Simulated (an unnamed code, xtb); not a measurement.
PBE against PBE0 for C2H7FSi (SMILES FCC[SiH3]), multiplicity 1. Each level is taken at its own relaxed geometries (xtb for GFN2-xTB; the unnamed code for the rest; where no basis is named, def2-TZVP; correlated levels with the program's default frozen cores; DFT functionals carry a dispersion term only where D3 is named).

The structure compared is the lowest at PBE0 among those that both levels reach and that pass the checks made (modes over 15 cm⁻¹, clear bonding, no singlet with degenerate open orbitals and, where defined, T1 under 0.022 for singlets or 0.03 for open shells and <S²> within 0.1 of the pure value). Its geometry at PBE0:

```xyz
11

F     -0.7990     2.2794    -0.9310
C     -0.5290     0.9186    -0.9006
C      0.0664     0.5281     0.4259
Si     0.4692    -1.3050     0.5693
H      0.1562     0.7075    -1.7277
H     -1.4738     0.3984    -1.0872
H     -0.6272     0.7902     1.2315
H      0.9871     1.0955     0.5970
H      1.4517    -1.7076    -0.4731
H     -0.7600    -2.1252     0.3954
H      1.0476    -1.5803     1.9097
```
Charge 0, spin multiplicity 1.

```
quantity                                                                                                   GFN2-xTB    PBE   PBE0    MP2
---------------------------------------------------------------------------------------------------------  --------  -----  -----  -----
Cs saddle (mode on H atoms) above the Cs minimum (kcal/mol)                                                     1.1    [?]    1.3    1.5
FCC[SiH3] (C1) above FCC[SiH3] (Cs) [another conformation, F–C–C–Si torsions 54° against 180°] (kcal/mol)       0.1    [?]    0.8    0.5
mean C–C bond (Å)                                                                                             1.513    [?]  1.505  1.508
mean C–H bond (Å)                                                                                             1.093    [?]  1.095  1.093
mean C–Si bond (Å)                                                                                            1.902    [?]  1.882  1.885
mean F–C bond (Å)                                                                                             1.379    [?]  1.388  1.395
mean Si–H bond (Å)                                                                                            1.463    [?]  1.487  1.479
highest mode (cm⁻¹)                                                                                            2994    [?]   3113   3149
harmonic zero-point energy (kcal/mol)                                                                         50.54  50.47  52.15  53.02
```

Task: Estimate the withheld PBE values from the levels shown.

Result: 
- Cs saddle (mode on H atoms) above the Cs minimum (kcal/mol), PBE: 1.3
- FCC[SiH3] (C1) above FCC[SiH3] (Cs) [another conformation, F–C–C–Si torsions 54° against 180°] (kcal/mol), PBE: 0.8
- mean C–C bond (Å), PBE: 1.513
- mean C–H bond (Å), PBE: 1.102
- mean C–Si bond (Å), PBE: 1.895
- mean F–C bond (Å), PBE: 1.410
- mean Si–H bond (Å), PBE: 1.496
- highest mode (cm⁻¹), PBE: 3028

PBE − PBE0: Cs saddle (mode on H atoms) above the Cs minimum (kcal/mol) -0.1; FCC[SiH3] (C1) above FCC[SiH3] (Cs) [another conformation, F–C–C–Si torsions 54° against 180°] (kcal/mol) +0.1; mean C–C bond (Å) +0.007; mean C–H bond (Å) +0.007; mean C–Si bond (Å) +0.013; mean F–C bond (Å) +0.022; mean Si–H bond (Å) +0.009; highest mode (cm⁻¹) -85; harmonic zero-point energy (kcal/mol) -1.68.

Energy differences are electronic, without zero-point terms. The ab initio and DFT runs are restricted. MP2 started from a stationary point reached with PBE0/def2-TZVP. Only some starts were tried; other isomers or loose complexes may lie lower. Modes are matched by rank, not by symmetry. 

PBE0 is itself an approximate functional, so these are differences between two approximations. Differences are taken before rounding.
Bonds are judged by distance (1.2 times the sum of covalent radii, 1.32 for bridging hydrogen, 1.5 where pieces are held stiffly; atoms across a flat four-ring of two O, N, S or halogen bridges, and doubly bridged s-block atoms, are not joined).
